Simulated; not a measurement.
All-electron atom: Rb I in [Ar] 3d10 4s1 4p6 5s2 (not the ground configuration). All-electron calculation, scalar-relativistic Kohn-Sham, Wu-Cohen GGA, spin-unpolarised, spherical densities, point nucleus. Program: a radial shooting solver on a logarithmic mesh with Libxc functionals.

Unscreened Slater integrals over Kohn-Sham orbitals (hartree). Empty in this configuration: 4d.

integral       value
F0(5s,5s)    0.20441
F0(5s,4p)    0.25841
G1(5s,4p)   0.017895
F0(5s,4s)    0.26178
G0(5s,4s)   0.010368
F0(5s,3d)    0.27548
G2(5s,3d)  0.0053037
F0(5s,4d)    0.22247
G2(5s,4d)   0.082277
F0(4p,4p)    0.54768
F2(4p,4p)    0.28681
F0(4p,4s)    0.58561
G1(4p,4s)    0.39170
F0(4p,3d)    0.71368
F2(4p,3d)    0.15330
G1(4p,3d)   0.050399
G3(4p,3d)   0.047300
F0(4p,4d)    0.34022
F2(4p,4d)    0.13262
G1(4p,4d)    0.14623
G3(4p,4d)   0.086830
F0(4s,4s)    0.63360
F0(4s,3d)    0.80836
G2(4s,3d)   0.068216
F0(4s,4d)    0.34945
G2(4s,4d)   0.089824
F0(3d,3d)     1.7444
F2(3d,3d)    0.84307
F4(3d,3d)    0.53207
F0(3d,4d)    0.37659
F2(3d,4d)   0.040490
F4(3d,4d)   0.015194
G0(3d,4d)   0.012372
G2(3d,4d)   0.012988
G4(3d,4d)  0.0095336
F0(4d,4d)    0.26049
F2(4d,4d)    0.11978
F4(4d,4d)   0.074785

The calculation behind this needed 0.08 s of wall time on one thread (processor not recorded).
